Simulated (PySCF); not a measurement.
Ga(H)(Cl)(Et) (C2H6ClGa), SMILES C[CH2][GaH][Cl]. Atoms are numbered in the order given.

```xyz
10

Ga    -0.1500    -0.3565     0.2448
H     -0.6957    -1.6960     0.8316
Cl     0.3847     1.1163     1.7346
C      0.1171     0.1773    -1.6193
C     -0.2567    -0.8910    -2.6526
H      1.1745     0.4789    -1.7207
H     -0.4630     1.1040    -1.7754
H     -1.3179    -1.1793    -2.5761
H      0.3366    -1.8108    -2.5215
H     -0.0881    -0.5387    -3.6837
```
Charge 0, spin multiplicity 1.

Coordinates come from a ωB97X-D3(BJ)/def2-SVP optimisation. The structure was generated by enumeration; whether it is a known compound was not checked. One conformer was computed; it need not be the lowest.

Method: HF/def2-TZVP (PySCF).

ESP charges are fitted to the potential on shells at 1.4 to 2.0 van der Waals radii. Atomic charges (e):

```
atom  Mulliken  ESP fit  meta-Löwdin    IAO
----  --------  -------  -----------  -----
Ga1       0.66     0.75         0.71   0.88
H2       -0.10    -0.24        -0.12  -0.19
Cl3      -0.41    -0.40        -0.38  -0.40
C4       -0.43    -0.02        -0.42  -0.56
C5       -0.29    -0.14        -0.26  -0.34
H6        0.12    -0.01         0.10   0.13
H7        0.12    -0.02         0.10   0.13
H8        0.10     0.02         0.09   0.11
H9        0.10     0.02         0.09   0.11
H10       0.11     0.05         0.09   0.12
```
